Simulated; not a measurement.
All-electron atom: the dubnium ion Db3+ in [Hg] 5f14 6p5 6d3 (not the ground configuration).

All-electron calculation, Dirac Kohn-Sham, PBEsol, spin-unpolarised, spherical densities, point nucleus; open shells fill j = l - 1/2 first. Program: a radial shooting solver on a logarithmic mesh with Libxc functionals.

Energy parts (eV):
| part | energy |
|---|---|
| total | -1082495.53 |
| kinetic | 1466194.27 |
| electron-nucleus | -2923216.75 |
| Hartree | 391080.86 |
| exchange-correlation | -16553.91 |

Orbitals (lengths in bohr, moments of r in powers of bohr; <r^-3> diverges for s and p1/2):
orbital  occ.  eigenvalue (eV)  <r^-3>      <r>  small-component weight
1s1/2       2        -161794.3       -  0.01100                1.76e-01
2s1/2       2        -31901.06       -  0.04530                4.28e-02
2p1/2       2        -30855.70       -  0.03590                4.29e-02
2p3/2       4        -23266.03   57740  0.04810                3.38e-02
3s1/2       2        -8399.202       -   0.1192                1.49e-02
3p1/2       2        -7931.100       -   0.1111                1.49e-02
3p3/2       4        -6122.539   15200   0.1329                1.22e-02
3d3/2       4        -5435.377    2742   0.1136                1.21e-02
3d5/2       6        -5103.649    1928   0.1198                1.15e-02
4s1/2       2        -2323.238       -   0.2564                5.68e-03
4p1/2       2        -2105.978       -   0.2531                5.57e-03
4p3/2       4        -1604.271    4311   0.2938                4.54e-03
4d3/2       4        -1276.982   750.8   0.2862                4.31e-03
4d5/2       6        -1191.134   510.6   0.2975                4.09e-03
4f5/2       6        -759.9430   135.5   0.2782                3.74e-03
4f7/2       8        -735.4257   124.2   0.2835                3.65e-03
5s1/2       2        -579.0200       -   0.5149                2.05e-03
5p1/2       2        -487.1762       -   0.5281                1.94e-03
5p3/2       4        -351.2702    1159   0.6120                1.53e-03
5d3/2       4        -220.8385   176.7   0.6598                1.30e-03
5d5/2       6        -201.1172   117.4   0.6872                1.21e-03
6s1/2       2        -112.5528       -    1.107                5.30e-04
6p1/2       2         -83.4231       -    1.211                4.39e-04
6p3/2       3         -60.0475   185.5    1.460                3.01e-04
5f5/2       6         -53.7902   19.45   0.8825                7.51e-04
5f7/2       8         -50.4282   17.34   0.9075                7.16e-04
6d3/2       3         -29.1836   16.02    1.973                1.56e-04
6d5/2       0         -27.4461   10.23    2.076                1.40e-04

The highest occupied level is 6d3/2 at -29.184 eV. Summed over all electrons, <r^2> = 51.28 bohr^2, which gives a Langevin (diamagnetic) susceptibility term of -40.6 x 10^-6 cm^3/mol. The density falls to 0.001 e/bohr^3 at r = 3.64 bohr.

The run behind this took 0.26 s of wall time on one thread (processor not recorded).
